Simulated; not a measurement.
Q: Coulomb parameter of the 6d shell of the seaborgium ion Sg3+ in the model configuration [Rn] 5f14 6d1 7p2, as a second difference U = [E(n + 1) + E(n - 1) - 2 E(n)] / (1)^2 with all orbitals relaxed. "Bare": the charge of the atom changes with n. "Screened": the 7p shell takes up the change at fixed total charge, which measures U(6d,6d) + U(7p,7p) - 2 U(6d,7p). Calculated with a radial shooting solver on a logarithmic mesh with Libxc functionals: scalar-relativistic Kohn-Sham, PBE, spin-unpolarised, spherical densities, finite nucleus; Fermi nuclear charge, rms radius 5.97 fm (estimated from 0.836 A^(1/3) + 0.57 fm). Estimate both.

A: U(bare) = 10.882 eV, U(screened by 7p) = 1.281 eV, against the Slater integral F0(6d,6d) = 13.046 eV with frozen orbitals.

Timing: 5 timed runs behind this took 0.14 to 0.15 s of wall time each (median 0.14 s), on one thread (processor not recorded).
